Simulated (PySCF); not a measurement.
29Si chemical shifts

- NMR shieldings at PBE0/pcSseg-1/GIAO
- GFN2-xTB structure
- code: PySCF
- one computed conformer, relativity neglected, gas phase, equivalent nuclei averaged

Shieldings were converted by a linear fit to measured shifts: 29Si: δ = 279.94 − 0.822σ (rms 8.9 ppm, 72 shifts, 25.8 ppm with the 6 outliers that the fit left out vs TMS, solution or neat liquid). Occasional misses reach two or three times the rms, and more in compound classes unlike the fitted ones.

**Question.** Give the 29Si shifts of `COC[Si@@H](P)[SiH](C)C`, `C[Si@@H](C[SiH3])C([SiH3])[SiH3]`, `CC(C)[Si]([SiH3])([SiH3])[SiH3]`, `CS[C@@H]1[SiH2]SCS[C@@H]1F`, `C=C[P@@]1(=N[SiH3])C[C@H]1C`.

**Answer.** 
| compound | environment | δ (ppm) |
| --- | --- | --- |
| [CH3:1][O:2][CH2:3][Si@@H:4]([PH2:5])[SiH:6]([CH3:7])[CH3:8] | Si6: silicon bonded to 2 C, Si, H | -41.6 |
| [CH3:1][O:2][CH2:3][Si@@H:4]([PH2:5])[SiH:6]([CH3:7])[CH3:8] | Si4: silicon bonded to C, P, Si, H | -51.0 |
| [CH3:1][Si@@H:2]([CH2:3][SiH3:4])[CH:5]([SiH3:6])[SiH3:7] | Si2: silicon bonded to 3 C, H | -17.0 |
| [CH3:1][Si@@H:2]([CH2:3][SiH3:4])[CH:5]([SiH3:6])[SiH3:7] | Si7: silicon bonded to C, 3 H | -64.6 |
| [CH3:1][Si@@H:2]([CH2:3][SiH3:4])[CH:5]([SiH3:6])[SiH3:7] | Si6: silicon bonded to C, 3 H | -69.1 |
| [CH3:1][Si@@H:2]([CH2:3][SiH3:4])[CH:5]([SiH3:6])[SiH3:7] | Si4: silicon bonded to C, 3 H | -69.2 |
| [CH3:1][CH:2]([CH3:3])[Si:4]([SiH3:5])([SiH3:6])[SiH3:7] | Si4: silicon bonded to C, 3 Si | -72.9 |
| [CH3:1][CH:2]([CH3:3])[Si:4]([SiH3:5])([SiH3:6])[SiH3:7] | Si5/6/7: silicon bonded to Si, 3 H (×3) | -100.1 |
| CS[C@@H]1[SiH2]SCS[C@@H]1F | silicon bonded to C, S, 2 H, in a 6-membered ring | -39.2 |
| C=C[P@@]1(=N[SiH3])C[C@H]1C | silicon bonded to N, 3 H | -58.1 |

**Question.** Match the shifts -3.8, -32.0, -52.7, -64.0 ppm to `C#CC(=O)C(=C)S[SiH3]`, `COC[C@@H]1CCO[Si@H]1F`, `CO[Si](F)(OC)C1CC1`, `CO/C=C(/CCF)[SiH2]O`.

**Answer.** -3.8: COC[C@@H]1CCO[Si@H]1F (silicon bonded to C, F, O, H, in a 5-membered ring); -32.0: CO/C=C(/CCF)[SiH2]O (silicon bonded to C, O, 2 H); -52.7: CO[Si](F)(OC)C1CC1 (silicon bonded to C, F, 2 O); -64.0: C#CC(=O)C(=C)S[SiH3] (silicon bonded to S, 3 H).

Time and hardware: 9 timed runs behind this (PBE0/pcSseg-1 NMR shielding; inputs of 14 to 23 atoms) took 37 s to 2.9 min of wall time each (median 59 s), on one thread of various Arm Neoverse and Intel Xeon processors. The hosts were shared with other jobs.
